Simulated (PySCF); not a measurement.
A homologous series of growing length: n-germane mercapto/mercapto. All species are isolated molecules in the gas phase. One relaxed conformer stands for each flexible species; it need not be the lowest. Strings in code marks are SMILES.

All values below come from B3LYP-D3(BJ)/def2-TZVP // B3LYP-D3(BJ)/def2-SVP (PySCF). B3LYP has the VWN-RPA correlation part, as in Gaussian. 

```
n                                         species  HOMO–LUMO gap (eV)
-  ----------------------------------------------  ------------------
2                          `[SH][GeH2][GeH2][SH]`                5.65
3                    `[SH][GeH2][GeH2][GeH2][SH]`                5.30
4              `[SH][GeH2][GeH2][GeH2][GeH2][SH]`                5.20
5        `[SH][GeH2][GeH2][GeH2][GeH2][GeH2][SH]`                5.25
6  `[SH][GeH2][GeH2][GeH2][GeH2][GeH2][GeH2][SH]`                4.97
```

Q: Fit the HOMO–LUMO gap to a + b/n by least squares and give the limit of the infinite chain.

A: a = 4.77 eV and b = 1.73 eV, with a largest residual of 0.13 eV. The limit a is a rough one: such series level off at large n, and the gap also depends on the conformer, which need not be alike along the series. The rise from n = 4 to n = 5 shouldn't be read as an effect of length.
